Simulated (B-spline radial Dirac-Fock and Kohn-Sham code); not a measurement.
Auger parameter of plutonium: the L3 level and its strongest L3-MM line

Method: Dirac-Fock energy differences between relaxed states, corrected for Breit and QED terms. Computed with an atomic code on a B-spline grid. The modified Auger parameter α′ is the binding energy plus the kinetic energy of the Auger electron; it does not depend on the energy zero. For free ions it tends to fall with charge, since less charge screens the final holes.

```tsv
species	configuration	binding 2p3/2 (eV)	Auger line	kinetic (eV)	α′ (eV)
Pu	[Rn] 5f6 7s2	18058.8	M4M5 J=4	10191.8	28250.6
Pu	[Rn] 5f6 6d1 7s1	18057.6	M4M5 J=4	10193.7	28251.3
Pu	[Rn] 5f5 6d1 7s2	18064.0	M4M5 J=4	10185.0	28249.0
Pu	[Rn] 5f6 6d2	18056.8	M4M5 J=4	10195.4	28252.2
Pu	[Rn] 5f4 6d2 7s2	18069.6	M4M5 J=4	10177.8	28247.4
Pu	[Rn] 5f7 7s1	18053.1	M4M5 J=4	10200.0	28253.1
Pu⁺	[Rn] 5f6 7s1	18065.5	M4M5 J=4	10183.9	28249.4
Pu⁺	[Rn] 5f6 6d1	18064.1	M4M5 J=4	10185.9	28250.0
Pu²⁺	[Rn] 5f6	18073.2	M4M5 J=4	10175.2	28248.4
Pu³⁺	[Rn] 5f5	18089.2	M4M5 J=4	10156.3	28245.6
Pu⁴⁺	[Rn] 5f4	18107.1	M4M5 J=4	10135.9	28242.9
Pu⁵⁺	[Rn] 5f3	18126.4	M4M5 J=4	10114.0	28240.4
Pu⁶⁺	[Xe] 4f14 5d10 5f3 6s2 6p5	18143.1	M4M5 J=4	10096.8	28239.8
Pu⁷⁺	[Xe] 4f14 5d10 5f3 6s2 6p4	18160.3	M4M5 J=4	10079.0	28239.3
```
